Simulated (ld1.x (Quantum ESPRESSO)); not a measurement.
## Reading a pseudo-wave (Pu (Z = 94))

Columns: radius, all-electron u(r) and pseudo u(r) of the 7p shell (level -1.67 eV) of plutonium in the configuration [Rn] 5f6 6d0 7s1 7p1; PBE, scalar-relativistic, TM semilocal scheme, ld1.x (Quantum ESPRESSO) 7.5.

| r (bohr) | all-electron | pseudo |
| --- | --- | --- |
| 0.155 | -0.0122 | -0.0105 |
| 0.310 | 0.0565 | -0.0388 |
| 0.465 | -0.0753 | -0.0770 |
| 0.620 | -0.1065 | -0.1141 |
| 0.775 | -0.0372 | -0.1405 |
| 0.930 | 0.0576 | -0.1514 |
| 1.085 | 0.1332 | -0.1474 |
| 1.240 | 0.1758 | -0.1338 |
| 1.395 | 0.1871 | -0.1166 |
| 1.550 | 0.1734 | -0.1009 |
| 1.705 | 0.1422 | -0.0893 |
| 1.860 | 0.0998 | -0.0831 |
| 2.015 | 0.0511 | -0.0829 |
| 2.170 | -0.0001 | -0.0894 |
| 2.325 | -0.0515 | -0.1034 |
| 2.480 | -0.1011 | -0.1258 |
| 2.635 | -0.1482 | -0.1566 |
| 2.790 | -0.1918 | -0.1934 |
| 2.945 | -0.2319 | -0.2319 |
| 3.100 | -0.2682 | -0.2682 |
| 3.255 | -0.3007 | -0.3007 |
| 3.410 | -0.3296 | -0.3296 |
| 3.565 | -0.3551 | -0.3551 |
| 3.720 | -0.3772 | -0.3772 |
| 3.875 | -0.3963 | -0.3963 |
| 4.030 | -0.4124 | -0.4124 |

**Question.** How many radial nodes do the two functions have?

**Answer.** The all-electron 7p function has n − l − 1 = 5 (the table is too coarse to show those close to the nucleus); the pseudo-wave has 0, since the states of the same l below it are removed with the core.

**Question.** At about which radius was the pseudo-wave matched?

**Answer.** 3.10 bohr. The columns agree to 0.0005 from 2.94 bohr on; several derivatives are matched, so the curves merge somewhat inside the radius.

**Question.** Is the pseudo-wave norm-conserving?

**Answer.** Yes: the TM semilocal scheme keeps the norm inside the radius equal to the all-electron one, which fixes the energy derivative of the logarithmic derivative at the level.

The run behind this took 2.9 s on one thread (processor not recorded).
